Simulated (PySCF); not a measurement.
# Löwdin shares of the frontier orbitals

Species: C₂H₈O₂Si.
Geometry (PBE0-D3(BJ)/def2-SVP, Å), atoms numbered from 1 in this order:
```
atom  x, y, z in Å
C1     2.1046    0.2621    0.3226
O2     1.1235    0.6149   -0.6143
Si3   -0.0813   -0.4073   -1.1182
O4    -1.1354   -0.7936    0.1012
C5    -2.0279    0.1109    0.6912
H6     2.6732   -0.6328    0.0084
H7     1.6704    0.0564    1.3171
H8     2.8146    1.0966    0.4248
H9    -0.7821    0.3361   -2.2001
H10    0.4855   -1.7114   -1.5560
H11   -2.5833    0.6994   -0.0626
H12   -2.7612   -0.4504    1.2902
H13   -1.5093    0.8200    1.3603
```

Method used: PySCF, TDDFT B3LYP/def2-SVPD, vertical, gas phase, core orbitals frozen in the response.

Frontier orbitals with the atoms that hold most of them (Löwdin shares over 4%, at most four atoms; ? is withheld):

| orbital | ε (eV) | atoms |
| --- | --- | --- |
| LUMO+2 | 0.91 | Si3 37%, H10 14%, H9 14%, O4 10% |
| LUMO+1 | 0.64 | Si3 26%, O2 14%, O4 13%, H10 12% |
| LUMO | 0.25 | Si3 20%, C5 15%, C1 14%, O4 7% |
| HOMO | ? | ? |
| HOMO-1 | -8.25 | ? |
| HOMO-2 | -8.35 | O4 31%, O2 18%, Si3 14%, H9 10% |
| HOMO-3 | -9.20 | O2 25%, O4 24%, C1 12%, C5 11% |

(1) Give the leading atoms of the HOMO-1.

(2) Give the leading atoms of the HOMO.

(3) What is the HOMO energy, and the HOMO–LUMO gap?

Results:

(1) O2 (bonded to C and Si) 34%; O4 (bonded to C and Si) 24%; C1 (bonded to O and 3 H) 8%; Si3 (bonded to 2 O and 2 H) 8%. By element: oxygen 59%, carbon 8% or more, silicon 8%.

(2) O2 (bonded to C and Si) 35%; O4 (bonded to C and Si) 32%; C1 (bonded to O and 3 H) 8%; C5 (bonded to O and 3 H) 7%. By element: oxygen 67%, carbon 15%.

(3) ε(HOMO) = -8.00 eV; the gap is 8.26 eV (0.3034 hartree).

Problem. How does S1 compare with the orbital gap of 8.26 eV?

Solution. S1 is at 7.28 eV (f = 0.0004), 0.98 eV below the gap, made of HOMO→LUMO (95%). Without the coupling terms of the response equations the lowest excitation would equal the gap.

Problem. Give energy, strength and leading configuration of S1, S2, S3, S4, S5 and S6, and follow the Löwdin shares of the leading atoms from the occupied to the empty orbital.

Solution. 
- S1 (7.28 eV, f 0.0004), HOMO→LUMO (95%): O2 35% → at most 8%, O4 32% → 7%, Si3 at most 8% → 20%, C5 7% → 15%
- S2 (7.49 eV, f 0.0008), HOMO-1→LUMO (81%): O2 34% → at most 8%, O4 24% → 7%, Si3 8% → 20%, C5 at most 8% → 15%
- S3 (7.62 eV, f 0.014), HOMO-2→LUMO (90%): O4 31% → 7%, O2 18% → at most 8%, Si3 14% → 20%, C5 at most 10% → 15%
- S4 (7.69 eV, f 0.028), HOMO→LUMO+1 (79%): O2 35% → 14%, O4 32% → 13%, Si3 at most 8% → 26%
- S5 (7.87 eV, f 0.012), HOMO-1→LUMO+1 (72%): O2 34% → 14%, O4 24% → 13%, Si3 8% → 26%
- S6 (7.93 eV, f 0.0037), HOMO-2→LUMO+1 (79%): O4 31% → 13%, O2 18% → 14%, Si3 14% → 26%

Löwdin shares depend on the basis, the more so with diffuse functions.

One conformer stands for the species.

The TDDFT B3LYP/def2-SVPD run behind this (13 atoms in its input) needed 2.4 min of wall time on one thread of Intel Xeon Platinum 8259CL, with a peak memory of 0.81 GiB. The host was shared with other jobs, which can slow a run.
